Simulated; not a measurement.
A set of 12 reactions (substitution), with CCSD(T)/CBS values in kJ/mol:

```tsv
reaction	ΔE
`F[SiH2]C1C[SiH2]1` + H₂S → `SC1C[SiH2]1` + `F[SiH3]`	72.8
`CC(C)(C)C` + `OC(F)[TeH]` → `COC(F)[TeH]` + `CC(C)C`	59.2
`CB(C)S` + `C[SiH](N)N` → `CN[SiH](C)N` + `CBS`	86.3
`C[SiH2][SnH2][CH3]` + `OC([SiH3])S` → `CSC(O)[SiH3]` + `C[SiH2][SnH3]`	26.6
`C[C](=O)[GaH2]` + `OC1CCCCC1` → `CC(=O)OC1CCCCC1` + `[GaH3]`	-30.1
`C[CH]([AlH2])[AlH][SiH3]` + H–F → `C[CH](F)[AlH2]` + `[AlH2][SiH3]`	119.1
`C=[CH][SnH3]` + `[OH][AlH][OH]` → `C=C[O][AlH][OH]` + `[SnH4]`	49.1
`CO[Si]OC` + `NB(F)F` → `CNB(F)F` + `CO[Si]O`	-34.5
`CC(F)[SiH2][SiH3]` + `F[C]1(S)[NH][AlH]1` → `CS[C]1(F)[NH][AlH]1` + `FC[SiH2][SiH3]`	15.9
`N[Si](S)(Cl)C=O` + `[NH2][SnH2][OH]` → `O=C[NH][SnH2][OH]` + `N[SiH](S)Cl`	-97.4
`FC(F)C(F)(F)F` + HBr → `FC(F)Br` + `FC(F)F`	20.3
`CO[Si]OC` + `BN[SiH3]` → `BN(C)[SiH3]` + `CO[Si]O`	-36.5
```

Program: an electronic-structure code. Geometries: PBE0-D4/def2-TZVP. ΔE: electronic, gas phase. CCSD(T)/CBS adds triple-zeta CCSD(T) − MP2 to the extrapolated MP2 energy (def2 sets, frozen cores). This one scheme is used for every species. DFT in def2-TZVPP. B3LYP here is the variant with VWN-RPA as its local correlation; programs differ in this. Elements past krypton have def2 core potentials. For Br, Ga, Sn, Te outer-core shells are correlated without core-valence functions, which leaves a few kJ/mol of doubt a bond. Scalar relativity is left out up to krypton. Each species was taken in one conformer, which may not be the lowest.

Q: Give the mean, mean absolute and largest difference (level minus CCSD(T)/CBS, kJ/mol) for: PBE-D4, r2SCAN-D4, PBE0-D4, B3LYP-D4, ωB97X-V, PBE0, B3LYP, MP2/def2-TZVPP, SCS-MP2/def2-TZVPP, CCSD/def2-TZVPP, CCSD(T)/def2-TZVPP, HF/def2-QZVPP, SCS-MP2/def2-QZVPP, MP2/CBS(def2). (An estimate is asked.)

A: The calculation gave: 
```json
{"level": "PBE-D4", "mean": "-5.1", "mean absolute": "6.4", "largest": "-20.0"}
{"level": "r2SCAN-D4", "mean": "-4.6", "mean absolute": "6.5", "largest": "-20.5"}
{"level": "PBE0-D4", "mean": "-4.7", "mean absolute": "5.6", "largest": "-19.2"}
{"level": "B3LYP-D4", "mean": "-5.2", "mean absolute": "8.4", "largest": "-19.5"}
{"level": "ωB97X-V", "mean": "-6.5", "mean absolute": "8.1", "largest": "-22.2"}
{"level": "PBE0", "mean": "-5.8", "mean absolute": "6.3", "largest": "-19.5"}
{"level": "B3LYP", "mean": "-7.1", "mean absolute": "9.6", "largest": "-33.2"}
{"level": "MP2/def2-TZVPP", "mean": "-0.1", "mean absolute": "3.6", "largest": "11.9"}
{"level": "SCS-MP2/def2-TZVPP", "mean": "-2.4", "mean absolute": "2.7", "largest": "-6.8"}
{"level": "CCSD/def2-TZVPP", "mean": "-2.0", "mean absolute": "3.4", "largest": "-9.3"}
{"level": "CCSD(T)/def2-TZVPP", "mean": "-1.6", "mean absolute": "2.3", "largest": "-6.6"}
{"level": "HF/def2-QZVPP", "mean": "-9.3", "mean absolute": "14.0", "largest": "-45.1"}
{"level": "SCS-MP2/def2-QZVPP", "mean": "-1.5", "mean absolute": "1.9", "largest": "-4.3"}
{"level": "MP2/CBS(def2)", "mean": "1.6", "mean absolute": "4.6", "largest": "15.4"}
```

The largest T1 diagnostic in the set is 0.017, for `C[C](=O)[GaH2]` (customary mark 0.02).

CCSD(T)/CBS is a level of theory with its own doubt, and the functionals carry their triple-zeta basis error, so these figures describe this set and don't rank the functionals.

Wall-clock times of runs on species here (2 to 24 atoms): PBE-D4/def2-TZVPP single point (46 runs), 0.2 to 15 s each on 2 to 4 threads, plus one NVIDIA H100 GPU for 4 of the runs; B3LYP-D4/def2-TZVPP single point (46 runs), 0.25 to 22 s each on 2 to 4 threads, plus one NVIDIA H100 GPU for 4 of the runs; wB97X-V/def2-TZVPP single point (46 runs), 0.4 to 18 s each on 2 to 4 threads, plus one NVIDIA H100 GPU for 4 of the runs; CCSD(T)/def2-QZVPP single point (9 runs), 0.75 to 44 s each on 2 to 4 threads, plus one NVIDIA H100 GPU for 2 of the runs; PBE0-D4/def2-TZVP relaxation (46 runs), 0.6 s to 2.8 min each on 2 to 4 threads, plus one NVIDIA H100 GPU for 4 of the runs; PBE0-D4/def2-TZVP vibrational analysis (33 runs), 1.2 s to 5.2 min each on 2 to 4 threads. They ran on various AMD EPYC, Arm Neoverse and Intel Xeon processors (where recorded). Some hosts and some GPUs were shared, and the program was a development build.
